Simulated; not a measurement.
Input (B3LYP-D3(BJ)/def2-TZVP):

Input:
```yaml
crystal:
  periodic: [false, false, false]
  atoms:
    - {symbol: Si, position_ang: [0.22396894, 0.17469441, 0.93320440]}
    - {symbol: F, position_ang: [0.93826917, 1.25543030, -0.25672085]}
    - {symbol: Cl, position_ang: [-1.14971325, -1.49000833, -0.60505146]}
basis:
  gaussian:
    orbitals: def2-TZVP
hamiltonian:
  xc: b3lyp
  dispersion: d3bj
total_charge: -1
magnetization: {spin_polarized: true, initial_magnetization: 1}
relax: {f_tol: 0.002, max_steps: 150}
```

End of the output:

```
reference -23122.74735191 eV, -849.7452920214 hartree; 21, 20 occupied and 84, 85 virtual orbitals, 680 factors
relax step   6: F+E_penalty+E_count = -23122.85455057 eV  Δ(F+E_penalty+E_count) = -3.103e-3 eV  max|allowed force component| = 1.280e-2 eV/Å  Δτ_max = 0.0092 Å  (32 SCF iters, accepted)
these checks for a lower state are left out or cut short: starts, cluster_reference, orbital_swaps, neighbouring_geometries, increment
integrals: 0.03 GiB planned
680 factors; their error is unknown
mean field: 0.40 GiB planned
mean field evaluation 64: about -23122.7471 eV, gradient 6.4e-5 eV
mean field -23122.74713032 eV, -849.7452838784 hartree, gradient 9.5e-6 eV, S^2 0.756714; 0 other end points of the search recorded, 0 dependent functions left out
the calculation of the forces begins
reference -23122.74732442 eV, -849.7452910113 hartree; 21, 20 occupied and 84, 85 virtual orbitals, 680 factors
relax step   7: F+E_penalty+E_count = -23122.85456621 eV  Δ(F+E_penalty+E_count) = -1.564e-5 eV  max|allowed force component| = 8.962e-3 eV/Å  Δτ_max = 0.0027 Å  (28 SCF iters, accepted)
these checks for a lower state are left out or cut short: starts, cluster_reference, orbital_swaps, neighbouring_geometries, increment
integrals: 0.03 GiB planned
680 factors; their error is unknown
mean field: 0.40 GiB planned
mean field -23122.74714083 eV, -849.7452842647 hartree, gradient 3.1e-5 eV, S^2 0.756718; 0 other end points of the search recorded, 0 dependent functions left out
the calculation of the forces begins
reference -23122.74733494 eV, -849.7452913979 hartree; 21, 20 occupied and 84, 85 virtual orbitals, 680 factors
relax step   8: F+E_penalty+E_count = -23122.85457008 eV  Δ(F+E_penalty+E_count) = -3.870e-6 eV  max|allowed force component| = 3.119e-4 eV/Å  Δτ_max = 0.0006 Å  (23 SCF iters, accepted)
integrals: 0.03 GiB planned
680 factors; their error is unknown
mean field: 0.40 GiB planned
mean field -23122.74714083 eV, -849.7452842647 hartree, gradient 3.1e-5 eV, S^2 0.756718; 1 other end points of the search recorded, 0 dependent functions left out
the calculation of the forces begins
reference -23122.74733494 eV, -849.7452913979 hartree; 21, 20 occupied and 84, 85 virtual orbitals, 680 factors
Total energy: -23122.85476419 eV, -849.7492393500 hartree
Atom 0 at     0.166661     0.103462     0.885522 Å, force    -0.000156    -0.000174    -0.000312 eV/Å
Atom 1 at     0.831537     1.116265    -0.285386 Å, force    -0.000012    -0.000024     0.000074 eV/Å
Atom 2 at    -0.985673    -1.279611    -0.528704 Å, force     0.000168     0.000198     0.000238 eV/Å
Dipole moment:    -0.028208    -0.021151    -0.152138 e Å
```
